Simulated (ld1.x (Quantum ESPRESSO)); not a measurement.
**Pseudopotential generation for erbium (Er): ultrasoft, BLYP, scalar-relativistic.**

ld1.x (Quantum ESPRESSO) 7.5 was run on this input:

```
&input
   title='Er', zed=68., rel=1, dft='BLYP', iswitch=3,
   config='[Xe] 4f12 5d0 6s2 6p0',
   nld=4, rlderiv=4.20, eminld=-6.0, emaxld=5.0, deld=0.02
 /
 &inputp
   pseudotype=3, tm=.true., lloc=-1, rcloc=3.35,
   nlcc=.true., new_core_ps=.true., rcore=0.75,
   which_augfun='PSQ', rmatch_augfun_nc=.true.,
   file_pseudopw='Er.UPF', file_wfcaegen='ae.wfc', file_wfcncgen='nc.wfc', file_beta='beta', file_chi='chi', file_wfcusgen='us.wfc'
 /
8
5S  1  0   2.00   0.00  1.75  2.15  0.0
6S  2  0   2.00   0.00  1.75  2.15  0.0
5P  2  1   6.00   0.00  2.00  2.60  0.0
6P  3  1   0.00   0.00  2.00  2.60  0.0
5D  3  2   0.00   0.00  3.10  3.85  0.0
5D  3  2   0.00   0.70  3.10  3.85  0.0
4F  4  3  12.00   0.00  0.55  0.75  0.0
4F  4  3   0.00   0.50  0.55  0.75  0.0
 &test
   configts(1)='4f12 5s2 5p6 5d0 6s2 6p0'
 /
```

Command:

```bash
ld1.x < Er.in > Er.out
```

Resulting log (shortened: banner, matrices, multipoles, cross overlaps and the repeated all-electron block are left out):

```
[... start of the log left out ...]
     s(5P/5P) =  1.000000  <r> =   1.4996  <r2> =    2.5709  r(max) =   1.2751
     s(4D/4D) =  1.000000  <r> =   0.5838  <r2> =    0.3958  r(max) =   0.5120
     s(4F/4F) =  1.000001  <r> =   0.8341  <r2> =    0.9831  r(max) =   0.5120
     s(5D/5D) =  1.000000  <r> =   3.7229  <r2> =   18.5530  r(max) =   2.1554
     s(6S/6S) =  1.000000  <r> =   3.9979  <r2> =   18.3146  r(max) =   3.2969
     s(6P/6P) =  1.000000  <r> =   6.0916  <r2> =   43.4897  r(max) =   4.7970

     ------------------------ End of All-electron run ------------------------

     --------------------- Generating US pseudopotential ---------------------

      Generating local potential from pseudized AE potential:
      Matching radius rcloc =   3.3500

      Local pseudo, rcloc= 3.338 Estimated cut-off energy=     2.18 Ry

      Computing core charge for nlcc:

       r > 0.75 : true rho core
      Core charge pseudized with two Bessel functions
      Integrated core pseudo-charge :  26.35
      Wfc-us  5S rcutus= 2.129  Estimated cut-off energy=    12.29 Ry
      Wfc-us  6S rcutus= 2.129  Estimated cut-off energy=    24.94 Ry
      Wfc-us  5P rcutus= 2.600  Estimated cut-off energy=    12.76 Ry
      Wfc-us  6P rcutus= 2.600  Estimated cut-off energy=    23.91 Ry
      Wfc-us  5D rcutus= 3.879  Estimated cut-off energy=     7.58 Ry
      Wfc-us  5D rcutus= 3.879  Estimated cut-off energy=    14.35 Ry
      Wfc-us  4F rcutus= 0.745  Estimated cut-off energy=   279.95 Ry
      Wfc-us  4F rcutus= 0.745  Estimated cut-off energy=   282.65 Ry

 %%%%%%%%%%%%%%%%%%%%%%%%%%%%%%%%%%%%%%%%%%%%%%%%%%%%%%%%%%%%%%%%%%%%%%%%%%%%%%
     Error in routine find_q (1):
     too many iterations
 %%%%%%%%%%%%%%%%%%%%%%%%%%%%%%%%%%%%%%%%%%%%%%%%%%%%%%%%%%%%%%%%%%%%%%%%%%%%%%

     stopping ...
```

The run stopped because no Bessel wave vectors were found that match the logarithmic derivative at the chosen radius.

The run took about 0.23 s on one core of a shared server CPU.
